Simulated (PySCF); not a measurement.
Compound: C₄H₉NO₂.
Bonds: C1–C2, C2–C3, C2–C4, C2–N5, N5–O6 (double), N5–O7. Hydrogens: H8, H9, H10 on C1; H11, H12, H13 on C3; H14, H15, H16 on C4.

Torsions of this conformer, `[CH3:1][C:2]([CH3:3])([CH3:4])[N+:5](=[O:6])[O-:7]`: C1–C2–N5–O6 120°.

The closed-shell ground state was solved at several levels (PySCF, density fitting, gas phase, non-relativistic). Isolated species at its PBE0-D3(BJ)/def2-SVP geometry, gas phase.

```json
{"level": "PBE0/pcSseg-1", "basis functions": "164", "HOMO (eV)": "-8.45", "LUMO (eV)": "-1.51", "gap (eV)": "6.94", "dipole (D)": "3.79"}
{"level": "B3LYP/def2-SVPD", "basis functions": "218", "HOMO (eV)": "-8.34", "LUMO (eV)": "-2.06", "gap (eV)": "6.28", "dipole (D)": "3.85"}
{"level": "B3LYP/pcJ-1", "basis functions": "279", "HOMO (eV)": "-8.16", "LUMO (eV)": "-1.81", "gap (eV)": "6.35", "dipole (D)": "3.72"}
```

Problem. Estimate the row for HF/pcSseg-1, a basis of 164 functions; the other rows only guide the guess.

Solution. HOMO -12.18 eV, LUMO 2.93 eV, gap 15.11 eV, dipole 4.46 D.

Problem. Over all these levels, which gives the widest orbital gap and which the narrowest?

Solution. HF/pcSseg-1 (Hartree–Fock, all exact exchange) has the widest, 15.11 eV, and B3LYP/def2-SVPD (global hybrid, 20 % exact exchange) the narrowest, 6.28 eV. Functional and basis both differ between the two, so the spread mixes both effects. The HOMO need not be the same orbital at Hartree–Fock and at DFT levels.

Problem. How far do the dipole and the HOMO energy spread over the levels?

Solution. The dipole runs from 3.72 to 4.46 D (mean 3.95 D) and the HOMO from -12.18 to -8.16 eV.

Wall-clock times with 16 atoms in the input: HF/pcSseg-1 NMR shielding, 6.7 s; PBE0/pcSseg-1 NMR shielding, 18 s; B3LYP/pcJ-1 indirect spin-spin coupling, 51 s; TDDFT B3LYP/def2-SVPD, 3.3 min. They ran on one thread of Intel Xeon 6975P-C. Each time covers all that its run computed. The hosts were shared with other jobs.
